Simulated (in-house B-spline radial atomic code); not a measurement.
Whole-atom quantities along the 90-electron series, configuration [Rn] 5f4. Breit and QED terms are first order and not part of the total energy; the density at the nucleus is averaged over the nuclear charge. Computed with a radial B-spline atomic code at the basis-set limit: Dirac-Hartree-Fock, average of the configuration, finite nuclei.

For ions that NIST doesn't list, the configuration is carried over from the isoelectronic series.

| ion | Z | E/Z² (Eh) | Σ<r²> (bohr²) | n(0)/Z³ (bohr⁻³) | Lamb diamagnetic shielding (ppm) | repulsion over attraction | Breit energy (eV) | vacuum polarisation (eV) | Dirac less non-relativistic energy (Eh) |
| --- | --- | --- | --- | --- | --- | --- | --- | --- | --- |
| Mt19+ | 109 | -3.6861 | 19.748 | 17.268 | 19244 | 0.11533 | 1885.8 | -647.03 | -5550.37 |
| Ds20+ | 110 | -3.7097 | 18.932 | 18.269 | 19623 | 0.11388 | 1955.08 | -691.09 | -5821.02 |
| Rg21+ | 111 | ? | ? | ? | ? | ? | ? | ? | ? |
| Cn22+ | 112 | -3.758 | 17.452 | 20.624 | 20415.5 | 0.11095 | 2101.06 | -790.12 | -6401.35 |
| Fl24+ | 114 | -3.8077 | 16.145 | 23.302 | 21255.9 | 0.10799 | 2257.47 | -904.51 | -7036.14 |
| Mc25+ | 115 | -3.8332 | 15.547 | 24.858 | 21697.2 | 0.10649 | 2340 | -968.85 | -7376.49 |
| Lv26+ | 116 | ? | ? | ? | ? | ? | ? | ? | ? |
| Ts27+ | 117 | -3.8853 | 14.449 | 28.233 | 22622.9 | 0.10346 | 2514.18 | -1112.34 | -8104.81 |
| Og28+ | 118 | -3.9121 | 13.943 | 30.154 | 23110.7 | 0.10193 | 2606.27 | -1193.01 | -8495.34 |

Fill in the row of Rg21+.

E/Z² (Eh): -3.7337; Σ<r²> (bohr²): 18.168; n(0)/Z³ (bohr⁻³): 19.432; Lamb diamagnetic shielding (ppm): 20014; repulsion over attraction: 0.11242; Breit energy (eV): 2026.85; vacuum polarisation (eV): -738.98; Dirac less non-relativistic energy (Eh): -6104.92.

Fill in the row of Lv26+.

E/Z² (Eh): -3.859; Σ<r²> (bohr²): 14.983; n(0)/Z³ (bohr⁻³): 26.455; Lamb diamagnetic shielding (ppm): 22151.7; repulsion over attraction: 0.10498; Breit energy (eV): 2425.46; vacuum polarisation (eV): -1037.66; Dirac less non-relativistic energy (Eh): -7731.98.

With what power of Z does the column «Dirac less non-relativistic energy (Eh)» change over this range?

A fit of the logarithm of its size against log Z from Z = 109 to 118 has slope 5.36. An unscreened hydrogenic electron would give 4 at low Z; screening makes the apparent power larger near the neutral end, and relativity raises it again at high Z.

Time and hardware: 18 timed runs behind this took 0.08 to 1.6 s of wall time each (median 0.42 s), on one thread (processor not recorded).
